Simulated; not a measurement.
Consider the ligand exchange at the Si–O bond: `O=CO[SiH2]F` + `OC[SeH]` → `F[SiH2]OC[SeH]` + `O=CO`.

Calculated with an electronic-structure code (gas phase, PBE0-D4/def2-TZVP geometries, no zero-point term in ΔE). CBS: MP2 limit from def2 TZ/QZ plus the TZ coupled-cluster correction, frozen cores. This one scheme is used for every species. Functionals use def2-TZVPP. For Se outer-core shells are correlated without core-valence functions, which leaves a few kJ/mol of doubt a bond. Scalar relativity is left out up to krypton. One conformer a species, not always the lowest.

```csv
level,ΔE (kcal/mol),difference from CCSD(T)/CBS
BLYP-D4,-4.8,-0.8
B97M-V,-4.3,-0.3
PBE0-D4,-4.6,-0.6
r2SCANh-D4,-4.3,-0.3
BHLYP-D4,-4.7,-0.7
CAM-B3LYP-D4,-4.6,-0.6
r2SCAN,-4.1,-0.1
PBE0,-3.9,0.1
HF/def2-TZVPP,-3.0,1.0
SCS-MP2/def2-TZVPP,-4.0,0.0
CCSD(T)/CBS,-4.0,0
```

Largest T1 diagnostic among the species: 0.016.

At CCSD(T), def2-SVP lies −0.7 kcal/mol from the extrapolated value and def2-TZVPP +0.1 kcal/mol. The D4 term adds −1.1 kcal/mol with B3LYP and −0.6 kcal/mol with PBE0; it sums over pairs of atoms, weighted by their polarisabilities, and B3LYP, whose exchange is more repulsive, gets the larger term. In def2-TZVPP, CCSD(T) changes the Hartree–Fock value by −0.9 kcal/mol (the triples alone add −0.1 kcal/mol) and MP2 changes it by −1.3 kcal/mol.

B3LYP here is the variant with VWN-RPA as its local correlation; programs differ in this.

CCSD(T)/CBS has its own doubt, a few kJ/mol and more with outer-core shells, so smaller differences from it don't rank the levels.

Wall-clock times of runs on species here (5 to 10 atoms): BLYP-D4/def2-TZVPP single point (4 runs), 1.2 to 2.1 s each; CAM-B3LYP-D4/def2-TZVPP single point (4 runs), 1.9 to 3.8 s each; B97M-V/def2-TZVPP single point (4 runs), 3.7 to 10 s each; PBE0-D4/def2-TZVP vibrational analysis (4 runs), 51 s to 2.2 min each. They ran on 2 to 4 threads of various AMD EPYC, Arm Neoverse and Intel Xeon processors. The hosts were shared with other jobs. The program was a development build.
